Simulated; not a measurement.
Species: V2+. Configuration: [Ar] 3d2.75 4d0.25 (fractional occupations, a model configuration).

Method: scalar-relativistic Kohn-Sham, exchange-only B88, spin-polarised, spherical densities, point nucleus; open shells are filled with parallel spins first; computed with a radial shooting solver on a logarithmic mesh with Libxc functionals.

Energy parts (eV):
part                  energy
total             -25781.912
kinetic            26043.674
electron-nucleus  -61015.002
Hartree            10388.834
exchange           -1199.417

Orbitals (lengths in bohr, moments of r in powers of bohr):
| orbital | occ. | eigenvalue (eV) | <1/r> |
|---|---|---|---|
| 1s up | 1 | -5384.663 | 22.84 |
| 1s down | 1 | -5384.684 | 22.84 |
| 2s up | 1 | -620.8372 | 4.795 |
| 2s down | 1 | -619.7870 | 4.801 |
| 2p up | 3 | -521.4484 | 4.699 |
| 2p down | 3 | -520.6445 | 4.705 |
| 3s up | 1 | -89.1476 | 1.490 |
| 3s down | 1 | -85.9917 | 1.487 |
| 3p up | 3 | -62.9543 | 1.358 |
| 3p down | 3 | -59.8279 | 1.355 |
| 3d up | 2.75 | -23.5325 | 1.024 |
| 3d down | 0 | -20.5196 | 1.011 |
| 4s up | 0 | -18.9855 | 0.4779 |
| 4p up | 0 | -14.0080 | 0.3999 |
| 4d up | 0.25 | -7.8810 | 0.2760 |
| 4f up | 0 | -4.7482 | 0.1667 |

The highest occupied level is 4d up at -7.881 eV. The configuration is held as typed, so some empty levels lie below it. The density falls to 0.001 e/bohr^3 at r = 3.22 bohr.

Run time: the run behind this took 0.18 s on one thread (processor not recorded).
